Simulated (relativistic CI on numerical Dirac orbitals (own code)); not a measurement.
## Level scheme of Mt24+

These numbers are calculated, not measured: Dirac-Coulomb-Breit CI, separate exchange-only KLI orbitals for each configuration, model QED (radiative potential, 1s self-energy scaled to tabulated hydrogen-like ionisation energies), unscaled Slater integrals (own radial code, finite nucleus).

Configurations in the expansion (outside the closed core [Xe] 4f14 5d10): 5f⁵6s², 5f⁷, 5f⁶6s, 5f⁵6s6p, 5f⁴6s²6p, 5f⁴6s²5g, 5f⁴6s²7s, 5f⁴6s²8s. Double excitations out of closed p, d and f shells are left out; levels of such configurations are missing from the list, as are those of other unlisted configurations, and high levels can miss mixing partners.

The lowest level is 5f⁵6s² ⁴G°5/2, with 36 % of that term; Hund's rules for 5f⁵6s² give ⁶H° with J = 5/2, of which the calculation keeps J, while another term leads.

| No. | Configuration | Term | J | E (cm⁻¹) | % | Next component (%) | Landé g | jj configuration (%) |
| --- | --- | --- | --- | --- | --- | --- | --- | --- |
| 1 | 5f⁵6s² | ⁴G° | 5/2 | 0.0 | 36 | 26 ⁶H° | 0.673 | 5f5/2^5 (89) |
| 2 | 5f⁵6s² | ⁶H° | 7/2 | 34454.8 | 52 | 32 ⁴G° | 0.941 | 5f5/2^4 5f7/2 (90) |
| 3 | 5f⁵6s² | ⁶H° | 5/2 | 40411.6 | 31 | 16 ⁶F° | 0.933 | 5f5/2^4 5f7/2 (84) |
| 4 | 5f⁵6s² | ⁶F° | 3/2 | 43083.7 | 39 | 34 ⁴F° | 0.861 | 5f5/2^4 5f7/2 (93) |
| 5 | 5f⁵6s² | ⁶F° | 1/2 | 48434.9 | 52 | 31 ⁴D° | -0.236 | 5f5/2^4 5f7/2 (83) |
| 6 | 5f⁵6s² | ⁶H° | 9/2 | 52576.8 | 46 | 14 ⁴I° | 1.028 | 5f5/2^4 5f7/2 (70) |
| 7 | 5f⁵6s² | ²L° | 15/2 | 56910.5 | 25 | 22 ⁴M° | 1.001 | 5f5/2^4 5f7/2 (95) |
| 8 | 5f⁵6s² | ⁶H° | 11/2 | 59988.3 | 25 | 23 ⁴I° | 1.036 | 5f5/2^4 5f7/2 (78) |
| 9 | 5f⁵6s² | ⁶F° | 7/2 | 62414.5 | 33 | 19 ⁴F° | 1.164 | 5f5/2^4 5f7/2 (61) |
| 10 | 5f⁵6s² | ⁴I° | 13/2 | 63768.6 | 23 | 18 ⁴L° | 1.028 | 5f5/2^4 5f7/2 (81) |
| 11 | 5f⁶6s | ⁶D | 1/2 | 72047.1 | 41 | 26 ⁴P | 2.989 | 5f5/2^6 6s (77) |
| 12 | 5f⁵6s² | ⁶F° | 9/2 | 72737.9 | 21 | 17 ⁴G° | 1.169 | 5f5/2^4 5f7/2 (64) |
| 13 | 5f⁵6s² | ⁶F° | 5/2 | 79389.2 | 28 | 21 ⁴P° | 1.346 | 5f5/2^4 5f7/2 (54) |
| 14 | 5f⁵6s² | ⁴G° | 11/2 | 83139.4 | 28 | 17 ²H° | 1.190 | 5f5/2^4 5f7/2 (58) |
| 15 | 5f⁵6s² | ⁴I° | 9/2 | 87847.2 | 31 | 17 ²H° | 0.993 | 5f5/2^3 5f7/2^2 (79) |
| 16 | 5f⁵6s² | ⁶H° | 5/2 | 88024.2 | 23 | 21 ²F° | 0.924 | 5f5/2^3 5f7/2^2 (81) |
| 17 | 5f⁵6s² | ⁴P° | 3/2 | 90383.0 | 24 | 21 ⁶P° | 1.471 | 5f5/2^4 5f7/2 (57) |
| 18 | 5f⁵6s² | ⁴F° | 3/2 | 91958.9 | 45 | 20 ⁶F° | 0.935 | 5f5/2^3 5f7/2^2 (76) |
| 19 | 5f⁵6s² | ⁴M° | 15/2 | 92291.8 | 33 | 29 ⁴I° | 1.082 | 5f5/2^3 5f7/2^2 (92) |
| 20 | 5f⁵6s² | ⁴K° | 11/2 | 92856.3 | 35 | 31 ⁶H° | 1.034 | 5f5/2^3 5f7/2^2 (71) |
| 21 | 5f⁵6s² | ⁶H° | 13/2 | 95148.1 | 38 | 36 ⁴L° | 1.049 | 5f5/2^3 5f7/2^2 (77) |
| 22 | 5f⁵6s² | ²P° | 1/2 | 96633.1 | 59 | 33 ⁶F° | 0.301 | 5f5/2^3 5f7/2^2 (81) |
| 23 | 5f⁶6s | ⁸F | 3/2 | 98329.0 | 43 | 42 ⁶D | 1.874 | 5f5/2^5 5f7/2 6s (79) |
| 24 | 5f⁵6s² | ⁴H° | 7/2 | 99270.4 | 32 | 24 ²G° | 0.966 | 5f5/2^3 5f7/2^2 (70) |
| 25 | 5f⁵6s² | ⁴M° | 17/2 | 100837.2 | 56 | 19 ⁴L° | 1.017 | 5f5/2^3 5f7/2^2 (98) |
| 26 | 5f⁵6s² | ⁴G° | 7/2 | 103428.6 | 40 | 15 ⁶H° | 1.008 | 5f5/2^3 5f7/2^2 (78) |
| 27 | 5f⁵6s² | ⁶F° | 9/2 | 108471.3 | 28 | 27 ⁴I° | 1.041 | 5f5/2^3 5f7/2^2 (60) |
| 28 | 5f⁵6s² | ⁴H° | 9/2 | 109853.8 | 29 | 29 ⁴G° | 1.039 | 5f5/2^3 5f7/2^2 (86) |
| 29 | 5f⁵6s² | ²D° | 5/2 | 109900.0 | 22 | 21 ²F° | 1.060 | 5f5/2^3 5f7/2^2 (57) |
| 30 | 5f⁵6s² | ⁴L° | 15/2 | 110810.4 | 51 | 23 ⁴K° | 1.004 | 5f5/2^3 5f7/2^2 (92) |
| 31 | 5f⁵6s² | ⁴M° | 19/2 | 112884.5 | 38 | 31 ²N° | 1.040 | 5f5/2^3 5f7/2^2 (90) |
| 32 | 5f⁵6s² | ⁴H° | 11/2 | 113562.4 | 24 | 21 ⁴I° | 1.082 | 5f5/2^3 5f7/2^2 (83) |
| 33 | 5f⁵6s² | ⁴P° | 3/2 | 113991.4 | 32 | 17 ²D° | 1.403 | 5f5/2^3 5f7/2^2 (74) |
| 34 | 5f⁵6s² | ²N° | 21/2 | 115313.6 | 45 | 27 ⁴M° | 1.046 | 5f5/2^3 5f7/2^2 (95) |
| 35 | 5f⁶6s | ⁸F | 5/2 | 115491.9 | 56 | 25 ⁶D | 1.614 | 5f5/2^4 5f7/2^2 6s (46) |
| 36 | 5f⁵6s² | ⁴K° | 13/2 | 115773.9 | 54 | 27 ²K° | 0.978 | 5f5/2^3 5f7/2^2 (90) |
| 37 | 5f⁵6s² | ²M° | 17/2 | 116673.5 | 47 | 28 ²L° | 1.007 | 5f5/2^3 5f7/2^2 (96) |
| 38 | 5f⁵6s² | ⁶P° | 7/2 | 117417.5 | 32 | 29 ⁴D° | 1.391 | 5f5/2^3 5f7/2^2 (57) |
| 39 | 5f⁵6s² | ⁴I° | 13/2 | 117445.5 | 32 | 27 ²K° | 1.061 | 5f5/2^3 5f7/2^2 (93) |
| 40 | 5f⁵6s² | ⁴F° | 5/2 | 118189.5 | 40 | 33 ⁴G° | 0.891 | 5f5/2^3 5f7/2^2 (80) |
| 41 | 5f⁵6s² | ⁴F° | 9/2 | 120896.9 | 25 | 19 ²G° | 1.078 | 5f5/2^3 5f7/2^2 (83) |
| 42 | 5f⁵6s² | ²I° | 11/2 | 121549.5 | 26 | 22 ⁴K° | 1.051 | 5f5/2^3 5f7/2^2 (52) |
| 43 | 5f⁶6s | ⁴D | 1/2 | 122674.5 | 30 | 26 ⁸F | 1.432 | 5f5/2^5 5f7/2 6s (60) |
| 44 | 5f⁵6s² | ⁴G° | 5/2 | 125162.7 | 34 | 30 ⁶P° | 1.164 | 5f5/2^3 5f7/2^2 (84) |
| 45 | 5f⁶6s | ⁸F | 7/2 | 126426.5 | 55 | 12 ⁶D | 1.492 | 5f5/2^4 5f7/2^2 6s (41) |
| 46 | 5f⁵6s² | ²K° | 15/2 | 126667.5 | 34 | 22 ⁴I° | 1.093 | 5f5/2^3 5f7/2^2 (78) |
| 47 | 5f⁵6s² | ⁴G° | 7/2 | 128890.6 | 30 | 19 ⁴H° | 1.045 | 5f5/2^3 5f7/2^2 (73) |
| 48 | 5f⁵6s² | ²H° | 11/2 | 131007.9 | 46 | 18 ⁴I° | 1.029 | 5f5/2^3 5f7/2^2 (82) |
| 49 | 5f⁵6s² | ²D° | 3/2 | 131224.9 | 24 | 19 ²P° | 1.321 | 5f5/2^3 5f7/2^2 (89) |
| 50 | 5f⁵6s² | ⁴F° | 7/2 | 132514.1 | 20 | 18 ²G° | 1.139 | 5f5/2^3 5f7/2^2 (77) |
| 51 | 5f⁵6s² | ⁴I° | 11/2 | 134055.8 | 39 | 17 ²I° | 1.039 | 5f5/2^3 5f7/2^2 (55) |
| 52 | 5f⁶6s | ⁸F | 9/2 | 134261.8 | 49 | 16 ⁶G | 1.425 | 5f5/2^4 5f7/2^2 6s (40) |
| 53 | 5f⁶6s | ⁶G | 13/2 | 134489.4 | 27 | 20 ⁴H | 1.272 | 5f5/2^5 5f7/2 6s (70) |
| 54 | 5f⁵6s² | ⁴F° | 9/2 | 135328.7 | 29 | 18 ⁴I° | 1.054 | 5f5/2^3 5f7/2^2 (72) |
| 55 | 5f⁵6s² | ⁴G° | 7/2 | 136137.0 | 28 | 19 ²F° | 1.129 | 5f5/2^3 5f7/2^2 (59) |
| 56 | 5f⁶6s | ⁸F | 11/2 | 136852.8 | 27 | 20 ⁶G | 1.245 | 5f5/2^5 5f7/2 6s (58) |
| 57 | 5f⁵6s² | ⁴F° | 5/2 | 136986.5 | 36 | 32 ²D° | 1.172 | 5f5/2^3 5f7/2^2 (89) |
| 58 | 5f⁵6s² | ⁶H° | 13/2 | 138175.9 | 31 | 24 ⁴L° | 1.069 | 5f5/2^2 5f7/2^3 (60) |
| 59 | 5f⁵6s² | ²K° | 13/2 | 140050.5 | 25 | 23 ⁴H° | 1.063 | 5f5/2^3 5f7/2^2 (80) |
| 60 | 5f⁵6s² | ⁶H° | 15/2 | 140137.3 | 28 | 25 ²K° | 1.083 | 5f5/2^2 5f7/2^3 (71) |
| 61 | 5f⁵6s² | ²H° | 11/2 | 141858.9 | 31 | 19 ⁴I° | 1.065 | 5f5/2^3 5f7/2^2 (50) |
| 62 | 5f⁵6s² | ⁴D° | 3/2 | 142461.3 | 43 | 15 ²P° | 1.199 | 5f5/2^2 5f7/2^3 (51) |
| 63 | 5f⁶6s | ⁴D | 3/2 | 143304.3 | 25 | 23 ⁶F | 1.093 | 5f5/2^5 5f7/2 6s (75) |
| 64 | 5f⁵6s² | ⁴P° | 1/2 | 145719.1 | 61 | 26 ⁴D° | 1.702 | 5f5/2^3 5f7/2^2 (74) |
| 65 | 5f⁶6s | ⁴K | 11/2 | 146419.0 | 22 | 18 ⁶L | 1.019 | 5f5/2^5 5f7/2 6s (64) |
| 66 | 5f⁵6s² | ⁴G° | 9/2 | 146755.7 | 31 | 19 ²H° | 1.058 | 5f5/2^3 5f7/2^2 (53) |
| 67 | 5f⁵6s² | ⁴G° | 5/2 | 146860.2 | 46 | 28 ⁴F° | 0.834 | 5f5/2^2 5f7/2^3 (83) |
| 68 | 5f⁵6s² | ⁴H° | 7/2 | 148051.5 | 28 | 16 ²F° | 1.057 | 5f5/2^2 5f7/2^3 (57) |
| 69 | 5f⁵6s² | ⁴K° | 17/2 | 148398.6 | 54 | 29 ⁴M° | 1.092 | 5f5/2^2 5f7/2^3 (90) |
| 70 | 5f⁶6s | ⁸F | 1/2 | 152859.6 | 34 | 22 ⁴P | 2.131 | 5f5/2^4 5f7/2^2 6s (59) |

Energies count from the lowest computed level; ° marks odd parity. Filled j subshells are mostly left out of the jj labels.

The mean weight of the leading LS term, summed over parents, in these 70 levels is 36 %, and that of the leading jj configuration (from the same eigenvectors) 73 %, so jj coupling describes them better and the LS labels are nominal.

At this charge transitions that keep the count of f electrons are usually good to a few per cent. Terms inside the open d or f shell come out 10 to 20 % too wide with unscaled integrals. Levels that differ in their count of f electrons can be misplaced by several ten thousand cm⁻¹, since the correlation energy of f electrons is missing or only estimated; rates across such gaps can be off by orders of magnitude.

LS names give the leading component of a level, which can be under half, so a name can repeat, a term be missing and a line seem to break the LS rules.

Timing: the calculation behind this needed 12 s of wall time on one thread of Arm Neoverse N1. The host was shared with other jobs, which can slow a run.
